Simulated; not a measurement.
Cost and result for the atomization energy of C₂H₈Se₂Si, SMILES `C[Se][SiH2][Se]C` (13 atoms, 12 bonds).

Z-matrix (Å, degrees):
```
C
Se 1 1.958
H 1 1.088 2 109.7
H 1 1.088 2 110.0 3 -122.1
H 1 1.088 2 106.4 3 118.9
Si 2 2.259 1 97.3 3 51.5
Se 6 2.273 2 109.5 1 -61.8
H 6 1.485 2 105.2 1 175.7
H 6 1.490 2 112.8 1 56.5
C 7 1.959 6 97.6 2 153.1
H 10 1.088 7 110.5 6 72.2
H 10 1.088 7 110.1 6 -50.3
H 10 1.089 7 106.3 6 -168.9
```

The species carries charge 0 and has multiplicity 1. Correlated methods include outer-core shells of Se, which these sets cover unevenly. Scalar relativity is left out up to krypton. All single points use the PBE0-D4/def2-TZVP geometry. It is one conformer, not always the lowest. Program: an electronic-structure code. All runs use 2 threads of an AMD EPYC 7R13 on a shared host and a share of an NVIDIA H100 80 GB. Times are those of one run each, without the atoms' runs, and a repeat can differ threefold. Electronic energies, without spin–orbit coupling; frozen cores. CCSD(T)/CBS adds CCSD(T) − MP2 in def2-TZVPP to the MP2 limit, and its time is that of the two runs behind it. T1 = 0.009. With those shells the extrapolation isn't a true limit. B3LYP takes the VWN-RPA correlation (the form of Gaussian; ORCA's B3LYP/G).

CCSD(T)/CBS is a level of theory with its own doubt, some kJ/mol a heavy atom from the limit and from the frozen cores, so smaller differences don't rank the functionals.

```
                             level  functions  wall time  atomization (kcal/mol)  difference from CCSD(T)/CBS  per bond
   PBE-D4/def2-TZVPP (with forces)        312      2.8 s                  1053.6                          8.1       0.7
                 B2PLYP/def2-TZVPP        312      2.9 s                  1026.1                        -19.4      -1.6
                PBE0-D4/def2-TZVPP        312      3.4 s                  1042.5                         -3.0      -0.2
  ωB97M-V/def2-TZVPP (with forces)        312      4.4 s                  1039.1                         -6.4      -0.5
 B3LYP-D4/def2-TZVPP (with forces)        312      4.5 s                  1039.9                         -5.6      -0.5
r2SCAN-D4/def2-TZVPP (with forces)        312      4.5 s                  1044.7                         -0.8      -0.1
                ωB97X-V/def2-TZVPP        312        5 s                  1045.1                         -0.4       0.0
                    MP2/def2-QZVPP        602      6.5 s                  1040.1                         -5.4      -0.4
                CCSD(T)/def2-TZVPP        312      8.5 s                  1017.2                        -28.3      -2.4
                 CCSD(T)/CBS(def2)          –       15 s                  1045.5                          0.0       0.0
```

The D4 term adds +13.9 kcal/mol with B3LYP and +7.3 kcal/mol with PBE0; it sums over pairs of atoms, weighted by their polarisabilities, and B3LYP, whose exchange is more repulsive, gets the larger term. From PBE to PBE0 (25 % exact exchange), in def2-TZVPP and without D4, the atomization energy moves by −9.9 kcal/mol: exact exchange takes away binding that semilocal exchange gives to molecules. In def2-TZVPP, CCSD(T) changes the Hartree–Fock value by +253.7 kcal/mol (the triples alone add +14.9 kcal/mol) and MP2 changes it by +260.2 kcal/mol; breaking electron pairs costs correlation energy, which Hartree–Fock lacks.

For some Ge, Se and Sn compounds the MP2-based and the directly extrapolated limit differ by 10 to 25 kJ/mol.
